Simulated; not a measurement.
Values are calculated unless marked as measured or tabulated.
Neutral meitnerium, 109 electrons, occupied as [Rn] 5f14 6d7 7s2 (a chosen configuration; the ground configuration is not known). Level of theory: Dirac Kohn-Sham, PBE, spin-unpolarised, spherical densities, point nucleus; open shells are shared between the two j in proportion to 2j + 1 (a radial shooting solver on a logarithmic mesh with Libxc functionals).

Normalised radial functions P(r) = r R(r) (large component), r in bohr:

```
   r/bohr * 6d3/2, o 6d5/2 (the largest magnitude, 0.812, reaches the edge; | marks zero, & curves that meet)
0.0004619                             &
 0.000631                             &
 0.000862                             &
 0.001178                             &
 0.001609                             &
 0.002198                             &
 0.003003                             &
 0.004135                             &
 0.005649                             &
 0.007718                             &
  0.01054                             &
   0.0144                             o*
  0.01968                             |&
  0.02688                             | o*
  0.03673                             |  o*
  0.05018                             |    o*
  0.06855                             |     &
  0.09365                             |   *o
   0.1279                            *o
   0.1762                     *o      |
   0.2407                      &      |
   0.3288                             |o *
   0.4492                             |          o*
   0.6137                             |        &
   0.8384                     *  o    |
    1.145      *  o                   |
    1.565  *o                         |
    2.138       o*                    |
    2.921               o*            |
     3.99                      o*     |
    5.451                          o* |
    7.447                            o*
```

6d3/2: eigenvalue -7.278 eV, 3 radial nodes at r = 0.120, 0.308, 0.735 bohr, <r> = 1.89 bohr, 90 % of the charge inside 2.91 bohr. 6d5/2: eigenvalue -5.077 eV, 3 radial nodes at r = 0.126, 0.321, 0.768 bohr, <r> = 2.07 bohr, 90 % of the charge inside 3.24 bohr.

Run time: the calculation behind this took 5.4 s of wall time on one thread (processor not recorded).
